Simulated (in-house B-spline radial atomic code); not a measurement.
**Db VIII (Db7+): [Xe] 4f14 5d10 5f12 6s2 6p5 10s1 (an excited or competing configuration)**

All numbers are computed (Dirac-Hartree-Fock, average of configuration; Fermi nucleus of rms radius 5.95995 fm) with a B-spline radial code for spherical atoms, not measured.

Screening seen three ways: the hydrogenic charge with the same mean radius, Z_r = [3n² - l(l+1)]/(2<r>), the one with the same energy, Z_e = n√(-2ε), and Slater's rules. Values are occupation-weighted means over j. An effective charge above Z reflects the relativistic contraction of the inner shells.

```
shell  electrons   ε (eV)  <r> (bohr)     Z_r     Z_e  Slater
   1s          2  -162160     0.01106  135.62  109.17  104.70
   2s          2   -32260     0.04546  131.99   97.39  100.85
   2p          6   -26202     0.04407  113.45   87.77  100.85
   3s          2  -8662.4      0.1194  113.07   75.70   93.75
   3p          6  -6983.2      0.1256   99.53   67.97   93.75
   3d         10    -5463      0.1174   89.43   60.11   83.85
   4s          2  -2511.7      0.2569   93.43   54.35   77.25
   4p          6  -1950.5      0.2795   82.28   47.89   77.25
   4d         10  -1383.3       0.292   71.91   40.33   65.85
   4f         14  -880.91      0.2806   64.16   32.19   54.45
   5s          2  -708.42       0.519   72.26   36.08   47.35
   5p          6  -520.67      0.5851   62.38   30.93   47.35
   5d         10  -319.64      0.6731   51.26   24.23   33.85
   6s          2  -202.41       1.078   50.08   23.14   17.40
   6p          5  -147.84       1.271   41.69   19.78   17.40
   5f         12  -144.43      0.8383   37.58   16.29   23.15
  10s          1  -21.064       7.801   19.23   12.44    8.00
```

The least bound orbital is 10s1/2 at -21.06 eV, and it is also the most diffuse (<r> = 7.801 bohr).

Spin-orbit splittings of the orbital energies (j = l + 1/2 above j = l - 1/2 when positive): 2p 7578 eV, 3p 1819 eV, 3d 332.7 eV, 4p 510 eV, 4d 88.05 eV, 4f 24.83 eV, 5p 137 eV, 5d 20.64 eV, 6p 29.78 eV, 5f 3.71 eV.

For the 1s electron the small component carries 17.5 % of the norm, the zero-frequency Breit interaction raises the level by 822.8 eV, self-energy by 616.3 eV, and vacuum polarisation lowers it by 191 eV.

Timing: the run behind this took 2.1 s of wall time on one thread (processor not recorded).
